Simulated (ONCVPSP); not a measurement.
## terbium (Tb): ONCV pseudisation with PBE, scalar-relativistic reference atom.

The input file (ONCVPSP 4.0.1):

```
# ATOM AND REFERENCE CONFIGURATION
# atsym  z   nc   nv     iexc    psfile
  Tb 65.00    9    4        4      upf
#
#   n    l    f
    1    0    2.00
    2    0    2.00
    2    1    6.00
    3    0    2.00
    3    1    6.00
    3    2   10.00
    4    0    2.00
    4    1    6.00
    4    2   10.00
    4    3    9.00
    5    0    2.00
    5    1    6.00
    6    0    2.00
#
# PSEUDOPOTENTIAL AND OPTIMIZATION
# lmax
    3
#
#   l,   rc,      ep,       ncon, nbas, qcut
    0    2.40    0.00    3    8    5.80
    1    1.95    0.00    3    6    8.20
    2    2.20    0.30    4    8    4.20
    3    1.25    0.00    3    7   11.70
#
# LOCAL POTENTIAL
# lloc, lpopt,  rc(5),   dvloc0
    4    5    0.95    0.00
#
# VANDERBILT-KLEINMAN-BYLANDER PROJECTORs
# l, nproj, debl
    0    2    0.50
    1    1    1.70
    2    2    0.70
    3    2    1.20
#
# MODEL CORE CHARGE
# icmod, fcfact, rcfact
    0    0.00    0.00
#
# LOG DERIVATIVE ANALYSIS
# epsh1, epsh2, depsh
   -3.00    5.00    0.02
#
# OUTPUT GRID
# rlmax, drl
    6.00    0.01
#
# TEST CONFIGURATIONS
# ncnf
    4
# nvcnf
#   n    l    f
    4
    4    3    9.00
    5    0    2.00
    5    1    6.00
    6    0    1.00
#
    4
    4    3    9.00
    5    0    2.00
    5    1    6.00
    6    0    0.00
#
    4
    4    3    8.00
    5    0    2.00
    5    1    6.00
    6    0    0.00
#
    4
    4    3   10.00
    5    0    2.00
    5    1    6.00
    6    0    0.00
#
```

Command:

```bash
oncvpsp.x < Tb.dat > Tb.out
```

Resulting log (shortened: citation, most of the input echo, consistency checks and plot data are left out):

```
ONCVPSP  (Optimized Norm-Conservinng Vanderbilt PSeudopotential)
scalar-relativistic version 4.0.1

sratom123: lschfb convergence ERROR n,l,iter=   4   3   4
```

The run stopped because the all-electron bound-state solver failed for one shell.

The run took about 0.06 s on one core of a shared server CPU.
